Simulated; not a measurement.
Input for the program:
Input:
```yaml
crystal:
  periodic: [false, false, false]
  atoms:
    - {symbol: B, position_ang: [-0.00000000, -0.00000000, -1.22002676]}
    - {symbol: Cl, position_ang: [0.00000000, 0.00000000, 0.35883140]}
basis:
  gaussian:
    orbitals: aug-cc-pVDZ
magnetization: {spin_polarized: false}
correlation: {method: ccsd}
```

Question: What does this run give for the coupled-cluster correlation energy (without the perturbative part), MP2 correlation energy, total energy, number of basis functions, T1 diagnostic?

Answer: 
```yaml
coupled-cluster correlation energy (without the perturbative part): -0.2337 Eh
MP2 correlation energy: -0.2072 Eh
total_energy: -968.719722 Ry
number_of_basis_functions: 50
T1 diagnostic: 0.015
```
